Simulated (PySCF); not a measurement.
A series of related compounds: Al(H2S)F3 ([F][Al]([F])([F])<-[SH2], AlF3H2S); SMILES C[NH2]->[Al]([F])([F])[F], CH5AlF3N; Al(CNMe)F3, C2H3AlF3N; Al(CO)F3 (SMILES [O+]#[C-]->[Al]([F])([F])[F]); Al(py)F3 (SMILES [F][Al]([F])([F])<-[n]1ccccc1); Al(SeMe2)F3 (C[Se](C)->[Al]([F])([F])[F], C2H6AlF3Se); SMILES [NH3]->[Al]([F])([F])[F], AlF3H3N; Al(H2O)F3, AlF3H2O; Al(OCMe2)F3 (SMILES CC(C)=[O]->[Al]([F])([F])[F]).

[PySCF 2.14: B3LYP/pcSseg-1 (pcSseg-2 on Al) with gauge-including orbitals; coordinates at the PBE0-D3(BJ)/def2-SVP level; no solvent model; averaged over atoms made equivalent by symmetry, fast rotation or ring inversion; non-relativistic; one computed conformer]

Chemical shifts δ = σref − σ; ²⁷Al against [Al(H2O)6]3+; ¹⁹F vs CFCl3, all at this level.

Task: How does the ²⁷Al shift change along the series?

Result: 
| compound | change | δ (ppm) | HOMO–LUMO gap (eV) |
| --- | --- | --- | --- |
| Al(H2S)F3 | donor: NH3 to H2S | 68.7 | 8.54 |
| Al(NH2Me)F3 | donor: NH3 to NH2Me | 67.4 | 9.45 |
| Al(CNMe)F3 | donor: NH3 to CNMe | 60.3 | 7.86 |
| Al(CO)F3 | donor: NH3 to CO | 60.4 | 7.45 |
| Al(py)F3 | donor: NH3 to py | 64.3 | 6.15 |
| Al(SeMe2)F3 | donor: NH3 to SeMe2 | 71.1 | 7.38 |
| Al(NH3)F3 | base | 67.6 | 9.10 |
| Al(H2O)F3 | donor: NH3 to H2O | 62.6 | 9.04 |
| Al(OCMe2)F3 | donor: NH3 to OCMe2 | 59.2 | 6.81 |

Task: How does the ¹⁹F shift change along the series?

Result: 
| compound | change | δ (ppm) | HOMO–LUMO gap (eV) |
| --- | --- | --- | --- |
| Al(H2S)F3 | donor: NH3 to H2S | -177.7 | 8.54 |
| Al(NH2Me)F3 | donor: NH3 to NH2Me | -202.0 | 9.45 |
| Al(CNMe)F3 | donor: NH3 to CNMe | -177.5 | 7.86 |
| Al(CO)F3 | donor: NH3 to CO | -174.8 | 7.45 |
| Al(py)F3 | donor: NH3 to py | -203.1 | 6.15 |
| Al(SeMe2)F3 | donor: NH3 to SeMe2 | -189.4 | 7.38 |
| Al(NH3)F3 | base | -194.5 | 9.10 |
| Al(H2O)F3 | donor: NH3 to H2O | -202.7 | 9.04 |
| Al(OCMe2)F3 | donor: NH3 to OCMe2 | -201.8 | 6.81 |

Relativistic effects, spin–orbit coupling among them, are left out; they matter for Se and for the light atoms bonded to it. The averaged F atoms aren't alike in the static structure (σ from 354 to 376 ppm); the average presumes fast exchange among these sites.

Time and hardware: 9 timed runs behind this (B3LYP/pcSseg-1 Al:pcSseg-2 NMR shielding; inputs of 6 to 15 atoms) needed 4.1 to 34 s of wall time each (median 8.4 s), on one thread of Arm Neoverse V1 or Intel Xeon 6975P-C (where recorded). Some hosts were shared with other jobs, which can slow a run.
